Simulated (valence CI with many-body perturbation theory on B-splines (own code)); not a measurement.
## E1 transitions of Og LXXXVIII

Computed by relativistic CI+MBPT: three valence electrons over a frozen Dirac-Fock core [Ar] 3d10, a basis of 11 s, 11 p, 9 d, 7 f, 5 g, 2 h, 1 i functions for each j, with the one-electron correlation potential Σ1 (screened to all orders), the two-electron term Σ2, the three-electron term Σ3, Breit, model QED; selected single and double excitations, second order for the rest (own B-spline code, finite nucleus).

No measured spectrum was set against this ion. As an estimate, large intervals hold to a few tenths of a per cent, small ones and those within an open d or f shell to about a per cent. The list stops below the first excitations out of the core. The start configuration was taken from a lighter ion of the sequence.

Lines 101 to 150 of 267 in falling wavelength, among levels below 256.73 Ry, chosen from the strongest by gf and those to the six lowest levels. Wavelengths and rates use the calculated energies. Electric multipoles are in the length gauge, E1 and E2 with the static RPA response of the core. Weak lines are less certain than strong ones. Lines between different terms over intervals too small for the method are left out, as are lines whose strength nearly cancels. The highest levels of a list are the least certain.

Levels are named by their leading jj configuration (3d3/2^4 stands for four electrons in 3d with j = 3/2), which in mixed levels can hold well under half, so a name can repeat and another be missing. Letters in brackets count levels of one name in rising energy.

```
λ vac (Å)                       Upper                       Lower   A (s⁻¹)  S (a.u.) with core polarisation  S without
    24.04  (4s 4p1/2 4f5/2) J=5/2 [a]  (4s 4p1/2 4d3/2) J=3/2 [b]  5.69e+10                         2.34e-03   2.43e-03
    23.97  (4s 4p1/2 4d5/2) J=5/2 [a]  (4s 4p1/2 4p3/2) J=3/2 [b]  3.30e+10                         1.34e-03   1.39e-03
    23.63  (4s 4p3/2 4d5/2) J=3/2 [a]          (4s 4p3/2^2) J=3/2  1.28e+12                         3.33e-02   3.45e-02
    23.43  (4s 4p3/2 4d5/2) J=3/2 [a]          (4s 4p3/2^2) J=1/2  3.65e+11                         9.27e-03   9.61e-03
    23.06  (4s 4p1/2 4d5/2) J=5/2 [a]      (4s 4p1/2 4p3/2) J=5/2  8.26e+10                         3.00e-03   3.11e-03
    22.92  (4s 4p1/2 4f5/2) J=5/2 [b]  (4s 4p1/2 4d3/2) J=3/2 [b]  1.50e+12                         5.36e-02   5.56e-02
    22.90      (4s 4p1/2 4f5/2) J=3/2  (4s 4p1/2 4d3/2) J=3/2 [b]  4.11e+11                         9.74e-03   1.01e-02
    22.87      (4s 4p1/2 4d5/2) J=3/2      (4s 4p1/2 4p3/2) J=1/2  2.33e+12                         5.51e-02   5.72e-02
    22.85  (4s 4p1/2 4d5/2) J=5/2 [b]  (4s 4p1/2 4p3/2) J=3/2 [b]  2.38e+12                         8.42e-02   8.72e-02
    22.75      (4s 4p3/2 4d5/2) J=1/2          (4s 4p3/2^2) J=3/2  2.73e+11                         3.17e-03   3.29e-03
    22.74      (4s 4p1/2 4d5/2) J=3/2  (4s 4p1/2 4p3/2) J=3/2 [b]  6.71e+11                         1.56e-02   1.62e-02
    22.72  (4s 4p1/2 4f5/2) J=5/2 [a]      (4s 4p1/2 4d3/2) J=5/2  6.25e+10                         2.17e-03   2.25e-03
    22.68      (4s 4p1/2 4f5/2) J=3/2      (4s 4p1/2 4d3/2) J=1/2  1.57e+12                         3.61e-02   3.74e-02
    22.64       (4p1/2^2 4d5/2) J=5/2       (4p1/2^2 4p3/2) J=3/2  2.67e+12                         9.16e-02   9.50e-02
    22.60  (4s 4p3/2 4d5/2) J=5/2 [a]          (4s 4p3/2^2) J=5/2  2.25e+12                         7.70e-02   7.98e-02
    22.60          (4s^2 4f5/2) J=5/2          (4s^2 4d3/2) J=3/2  1.87e+12                         6.40e-02   6.64e-02
    22.56      (4s 4p3/2 4d5/2) J=1/2          (4s 4p3/2^2) J=1/2  3.28e+12                         3.72e-02   3.86e-02
    22.48  (4s 4p3/2 4d5/2) J=3/2 [b]          (4s 4p3/2^2) J=3/2  4.46e+11                         1.00e-02   1.04e-02
    22.44      (4s 4p1/2 4d5/2) J=7/2      (4s 4p1/2 4p3/2) J=5/2  2.73e+12                         1.22e-01   1.26e-01
    22.40          (4s^2 4d5/2) J=5/2          (4s^2 4p3/2) J=3/2  3.20e+12                         1.06e-01   1.10e-01
    22.33  (4s 4p1/2 4d5/2) J=5/2 [a]  (4s 4p1/2 4p3/2) J=3/2 [a]  2.98e+12                         9.82e-02   1.02e-01
    22.29  (4s 4p3/2 4d5/2) J=3/2 [b]          (4s 4p3/2^2) J=1/2  2.62e+12                         5.72e-02   5.93e-02
    22.26  (4s 4p3/2 4d5/2) J=5/2 [b]          (4s 4p3/2^2) J=3/2  5.17e+12                         1.69e-01   1.75e-01
    22.24  (4s 4p3/2 4d5/2) J=7/2 [a]          (4s 4p3/2^2) J=5/2  2.86e+12                         1.24e-01   1.29e-01
    22.12       (4p1/2^2 4f5/2) J=5/2       (4p1/2^2 4d3/2) J=3/2  2.12e+12                         6.80e-02   7.05e-02
    22.12  (4s 4p3/2 4d5/2) J=3/2 [a]          (4s 4p3/2^2) J=5/2  4.66e+11                         9.96e-03   1.03e-02
    22.08      (4s 4p1/2 4f5/2) J=7/2      (4s 4p1/2 4d3/2) J=5/2  1.97e+12                         8.38e-02   8.69e-02
    22.02  (4s 4p1/2 4d5/2) J=5/2 [b]      (4s 4p1/2 4p3/2) J=5/2  5.31e+11                         1.68e-02   1.74e-02
    22.00  (4s 4p1/2 4f5/2) J=5/2 [a]  (4s 4p1/2 4d3/2) J=3/2 [a]  2.04e+12                         6.44e-02   6.68e-02
    21.92      (4s 4p1/2 4d5/2) J=3/2      (4s 4p1/2 4p3/2) J=5/2  5.69e+10                         1.18e-03   1.23e-03
    21.72  (4s 4p1/2 4f5/2) J=5/2 [b]      (4s 4p1/2 4d3/2) J=5/2  3.80e+11                         1.15e-02   1.20e-02
    21.70  (4s 4p3/2 4d5/2) J=7/2 [b]          (4s 4p3/2^2) J=5/2  2.41e+12                         9.73e-02   1.01e-01
    21.36  (4s 4p1/2 4d5/2) J=5/2 [b]  (4s 4p1/2 4p3/2) J=3/2 [a]  1.62e+10                         4.68e-04   4.86e-04
    21.26      (4s 4p1/2 4d5/2) J=3/2  (4s 4p1/2 4p3/2) J=3/2 [a]  2.18e+11                         4.14e-03   4.30e-03
    21.10  (4s 4p3/2 4d5/2) J=3/2 [b]          (4s 4p3/2^2) J=5/2  1.10e+11                         2.05e-03   2.13e-03
    21.04      (4s 4p1/2 4f5/2) J=3/2  (4s 4p1/2 4d3/2) J=3/2 [a]  2.11e+11                         3.89e-03   4.04e-03
    20.91  (4s 4p3/2 4d5/2) J=5/2 [b]          (4s 4p3/2^2) J=5/2  1.60e+11                         4.32e-03   4.49e-03
    19.06          (4s^2 4f5/2) J=5/2  (4s 4p1/2 4p3/2) J=3/2 [b]  7.41e+10                         1.52e-03   1.58e-03
    18.48          (4s^2 4f5/2) J=5/2      (4s 4p1/2 4p3/2) J=5/2  3.69e+08                         6.90e-06   7.14e-06
    18.01          (4s^2 4f5/2) J=5/2  (4s 4p1/2 4p3/2) J=3/2 [a]  2.87e+09                         4.96e-05   5.17e-05
    16.66          (4s^2 4f7/2) J=7/2      (4s 4p1/2 4p3/2) J=5/2  4.65e+09                         8.48e-05   8.78e-05
    16.22       (4p1/2^2 4d3/2) J=3/2          (4s^2 4p3/2) J=3/2  8.98e+07                         7.57e-07   7.92e-07
    12.38       (4p1/2^2 4d5/2) J=5/2          (4s^2 4p3/2) J=3/2  6.98e+06                         3.93e-08   3.99e-08
    11.55  (4s 4p1/2 4f5/2) J=5/2 [a]          (4s^2 4p3/2) J=3/2  1.15e+08                         5.26e-07   5.46e-07
    11.34       (4p1/2^2 4f5/2) J=5/2  (4s 4p1/2 4p3/2) J=3/2 [b]  2.05e+09                         8.85e-06   9.22e-06
    11.29  (4s 4p1/2 4f5/2) J=5/2 [b]          (4s^2 4p3/2) J=3/2  8.98e+08                         3.82e-06   3.99e-06
    11.28      (4s 4p1/2 4f5/2) J=3/2          (4s^2 4p3/2) J=3/2  1.23e+10                         3.49e-05   3.64e-05
    11.19          (4s^2 4p3/2) J=3/2          (4s 4p1/2^2) J=1/2  1.69e+10                         4.68e-05   4.86e-05
    11.13       (4p1/2^2 4f5/2) J=5/2      (4s 4p1/2 4p3/2) J=5/2  5.96e+09                         2.43e-05   2.54e-05
    10.96       (4p1/2^2 4f5/2) J=5/2  (4s 4p1/2 4p3/2) J=3/2 [a]  7.51e+07                         2.92e-07   3.08e-07
```

Run time: the calculation behind this needed 1.8 min on one thread of Arm Neoverse V2. The host was shared with other jobs, which can slow a run.
